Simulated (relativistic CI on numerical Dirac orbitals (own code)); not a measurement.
Mc104+: sensitivity of the levels to the model

Base calculation: Dirac-Coulomb-Breit CI, KLI orbitals optimised for each configuration, a model potential for QED, unscaled Slater integrals.

Configurations in the expansion (outside the closed core [Ne]): 3s, 3p, 3d, 4s, 4p, 4d, 4f, 5s, 5p, 5d, 5f, 5g, 6s, 6p, 6d. Levels of other configurations are missing.

Variants: (1) P86 correlation estimate; (2) one mean potential for all configurations. Shifts of the energy above 3s 2S_1/2, in eV, for the lowest level and the first level of each name with at least 55 % of one term (blank where a level changes its place among those of its configuration and J or its character, or is not in the variant):

```csv
Level,Base,Δ(1),Δ(2)
3s 2S_1/2,0.0,0.0,0.0
3p 2P°_1/2,302.6,+0.1,+0.3
3p 2P°_3/2,3897.6,+0.1,+0.3
3d 2D_3/2,4219.1,+0.1,-0.9
3d 2D_5/2,4851.9,+0.1,-0.9
4s 2S_1/2,10311.8,+0.5,-1.4
4p 2P°_1/2,10432.2,+0.5,-1.2
4p 2P°_3/2,11892.0,+0.5,-1.2
4d 2D_3/2,12013.2,+0.6,-1.7
4d 2D_5/2,12287.1,+0.6,-1.7
4f 2F°_5/2,12340.1,+0.9,-2.2
4f 2F°_7/2,12460.6,+0.9,-2.2
5s 2S_1/2,14779.0,+0.8,-1.7
5p 2P°_1/2,14837.7,+0.9,-1.6
5p 2P°_3/2,15563.8,+0.9,-1.7
5d 2D_3/2,15622.7,+0.9,-1.9
5d 2D_5/2,15763.7,+0.9,-1.9
5f 2F°_5/2,15790.5,+0.8,-2.2
5f 2F°_7/2,15852.7,+0.8,-2.2
5g 2G_7/2,15856.0,+0.8,-2.3
5g 2G_9/2,15892.3,+0.8,-2.3
6s 2S_1/2,17097.0,+1.1,-1.9
```

At this charge energies of transitions that change n are usually good to better than 1 %, and those within a shell (Δn = 0) to a few per cent.

Ionisation energy from the two ground configurations alone: base 21927.8 eV.

Timing: 3 timed runs behind this took 0.55 to 0.71 s of wall time each, on one thread (processor not recorded).
